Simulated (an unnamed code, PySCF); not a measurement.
Isomers of CH7NSi2. Isolated molecules, 0 K electronic values unless said otherwise. One relaxed conformer stands for each flexible species; it need not be the lowest. Strings in code marks are SMILES.

Quantity: vertical ionisation energy (energy after one electron is removed minus that of the parent at the parent's geometry), in eV. The restricted reference of `C/[SiH]=[SiH]/N`, `C/[SiH]=[SiH]\N` and `C=[Si](N)[SiH3]` is unstable towards unrestricted orbitals.

Level 1: frozen-core MP2/cc-pVTZ // PBE-D3(BJ)/def2-TZVP (unnamed code)
Level 2: PBE/6-31G* // PBE-D3(BJ)/def2-TZVP (PySCF)
Level 3: SVWN5/6-31G* // PBE-D3(BJ)/def2-TZVP (PySCF)
Level 4: minus the HOMO energy of HF/3-21G // PBE-D3(BJ)/def2-TZVP (PySCF)

```csv
species,level 2,level 3,level 4
`C/[SiH]=[SiH]\N`,7.02,7.18,6.97
`C/[SiH]=[SiH]/N`,7.00,7.16,6.96
`C=[Si](N)[SiH3]`,7.32,7.55,7.59
```

Q: What does level 1 give for each, and how far do the other levels lie from it on average?

A: 
- `C/[SiH]=[SiH]\N`: 7.18
- `C/[SiH]=[SiH]/N`: 7.17
- `C=[Si](N)[SiH3]`: 7.67
Mean absolute difference from level 1, which has limits of its own, over these rows (drawn at random from the members that have all these levels): level 2 0.221 eV, level 3 0.045 eV, level 4 0.164 eV.
